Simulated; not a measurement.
Start from `O=C=N[SiH3]` and change one atom or group to get `O=C=[N][SnH3]`.

PBE0-D4/def2-TZVP geometries, multiplicity 1.

Elements past krypton have def2 core potentials.

```json
{"property": "LUMO energy (B3LYP/def2-TZVPP) / eV", "`O=C=N[SiH3]`": "-0.14"}
{"property": "size of the dipole moment (PBE/def2-TZVPP) / D", "`O=C=N[SiH3]`": "1.98"}
{"property": "size of the dipole moment (ωB97M-V/def2-TZVPP) / D", "`O=C=N[SiH3]`": "2.04"}
{"property": "HOMO–LUMO gap (PBE0/def2-TZVPP) / eV", "`O=C=N[SiH3]`": "8.81"}
{"property": "LUMO energy (ωB97M-V/def2-TZVPP) / eV", "`O=C=N[SiH3]`": "1.69"}
{"property": "LUMO energy (PBE/def2-TZVPP) / eV", "`O=C=N[SiH3]`": "-0.73"}
```

**Question.** Give the same properties after the change, and the shifts. (An estimate is asked.)

**Answer.** The calculation gave: 
| property | `O=C=[N][SnH3]` | shift |
| --- | --- | --- |
| LUMO energy (B3LYP/def2-TZVPP) / eV | -0.95 | -0.81 |
| size of the dipole moment (PBE/def2-TZVPP) / D | 3.39 | 1.41 |
| size of the dipole moment (ωB97M-V/def2-TZVPP) / D | 3.58 | 1.54 |
| HOMO–LUMO gap (PBE0/def2-TZVPP) / eV | 7.51 | -1.30 |
| LUMO energy (ωB97M-V/def2-TZVPP) / eV | 0.78 | -0.91 |
| LUMO energy (PBE/def2-TZVPP) / eV | -1.48 | -0.75 |

With PBE0 the HOMO rises by 0.50 eV and the LUMO falls by 0.80 eV, so the gap narrows by about 1.30 eV. PBE moves the HOMO by 0.50 eV and ωB97M-V by 0.49 eV. Dipoles are sizes alone; their direction can turn.

B3LYP here is the variant with VWN-RPA as its local correlation; programs differ in this.

Positive LUMOs are unbound, so they and the gaps depend on the basis.

Wall-clock times of runs on species here (7 atoms): PBE0-D4/def2-TZVPP single point (2 runs), 1.3 to 1.6 s each; B97M-V/def2-TZVPP single point (2 runs), 3.9 to 4 s each; wB97M-V/def2-TZVPP single point (2 runs), 6 s each; PBE0-D4/def2-TZVP relaxation (2 runs), 12 to 15 s each; PBE0-D4/def2-TZVP vibrational analysis (2 runs), 49 to 55 s each. They ran on 2 to 4 threads of Arm Neoverse V2 (where recorded). Some hosts were shared, and the program was a development build.
